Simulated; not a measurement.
Reactions of `C=C[SiH2]N[SiH2]O`.

Calculated with an electronic-structure code (gas phase, PBE0-D4/def2-TZVP geometries, no zero-point term in ΔE). CCSD(T)/CBS is the MP2 limit (def2-TZVPP, def2-QZVPP) plus CCSD(T) − MP2 in def2-TZVPP, frozen cores. This one scheme is used for every species, atoms too. For atomizations the MP2-based limit and the directly extrapolated one differ by several kJ/mol either way, and by 10 to 25 for some Ge, Se and Sn compounds, so smaller differences from it don't rank the levels. No spin–orbit coupling; open shells (•) take unrestricted orbitals. Spin–orbit coupling would lower the free atoms: a little for C, O, Si. Each species was taken in one conformer, which may not be the lowest.

Question: Order these by ΔE at CCSD(T)/CBS, lowest first. (An estimate is asked.)
A. `C=C[SiH2]N[SiH2]O` + `O[SiH2][SiH2]F` → `C=C[SiH2][SiH2]O` + `O[SiH2]N[SiH2]F`
B. `C=C[SiH2]N[SiH2]O` + `SS` → `O[SiH2]SS` + `C=C[SiH2]N`
C. `C=C[SiH2]N[SiH2]O` → 2 C• + 9 H• + N• + O• + 2 Si•
D. `C=C[SiH2]N[SiH2]O` + HCl → `O[SiH2]N[SiH2]Cl` + ethylene

Answer: D (-103.5 kJ/mol), A (-28.9 kJ/mol), B (+11.0 kJ/mol), C (+5601.7 kJ/mol).

Largest T1 diagnostic: 0.012, for `C=C[SiH2][SiH2]O`.

Wall-clock times of runs on species here: PBE0-D4/def2-TZVP vibrational analysis (7 runs), 1.5 s to 5.3 min each. They ran on 2 to 4 threads of various AMD EPYC and Arm Neoverse processors (where recorded), plus one NVIDIA H100 GPU for one of the runs. Some shared hosts and GPUs; development build.
